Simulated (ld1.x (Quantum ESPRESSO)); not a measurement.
# Ga (Z = 31): RRKJ pseudisation with PBE, fully relativistic reference atom.

```
Element                 : gallium
Generator               : ld1.x (Quantum ESPRESSO) 7.5
Type                    : norm-conserving RRKJ (Kleinman–Bylander form)
Functional              : PBE
Relativity              : fully relativistic
Frozen core             : [Ar] 3d10
Valence charge          : 3
Reference configuration : 4s1 4p2
Partial waves           : 4s (bound): rc 1.55 bohr; 4p (bound): rc 1.80 bohr; 4d channel at 0.05 Ry: rc 1.85 bohr
Local potential         : all-electron potential smoothed inside 1.20 bohr (lloc = -1)
Core correction         : Bessel-smoothed model core inside 1.35 bohr
```

Open shells are filled in proportion to 2j + 1 (rel_dist='average').

All-electron outer shells of the reference configuration (PBE, scalar-relativistic, ld1.x):

| shell | level (eV) | outermost node (bohr) | outermost maximum (bohr) |
| --- | --- | --- | --- |
| 3p | -100.79 | 0.24 | 0.56 |
| 3d | -21.04 | – | 0.53 |
| 4s | -10.04 | 0.80 | 1.87 |
| 4p | -3.35 | 0.87 | 2.47 |

(1) Is a potential produced?

Results:

(1) No. ld1.x (Quantum ESPRESSO) 7.5 stopped with "compute_chi: n is too large": the Bessel-function wave could not be built (negative determinant in compute_phi), and the routine for χ then failed on it.

The run behind this lasted 0.79 s of wall time on one thread (processor not recorded).
